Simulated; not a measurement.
Values are calculated unless marked as measured or tabulated.
Kinetic energies: the exact non-interacting value of the Kohn-Sham orbitals and orbital-free approximations, as 100 (|E| - |E exact|)/|E exact|, negative where the magnitude is too small. Species: Mc [Rn] 5f14 6d10 7s2 7p3; Cu [Ar] 3d10 4s1. Level of theory: non-relativistic Kohn-Sham, exchange-only B88, spin-polarised, spherical densities, point nucleus (a radial shooting solver on a logarithmic mesh with Libxc functionals). Every spin shell is full or empty, so the densities are truly spherical. Functionals are evaluated on that one density, not self-consistently.

functional,Mc,Cu
exact (hartree),43584.2,1639.28
Thomas-Fermi,-4.10,-6.46
von Weizsacker,-68.68,-50.07
TF + vW,+27.22,+43.47
TF + vW/9,-0.62,-0.91
TF + vW/5,+2.16,+3.52
LC94,+0.04,-0.15
APBEK,+0.05,-0.06
revAPBEK,+0.16,+0.19
Thakkar,-0.88,-0.58
Pearson,-0.74,-1.35
LKT,+13.89,+23.63
PG1,+10.79,+18.71
DePristo-Kress,-0.21,-0.23
Ernzerhof,-0.45,-0.52

Run times: of two timed runs behind this, the shorter took 0.28 s of wall time and the longer 0.54 s, on one thread (processor not recorded).
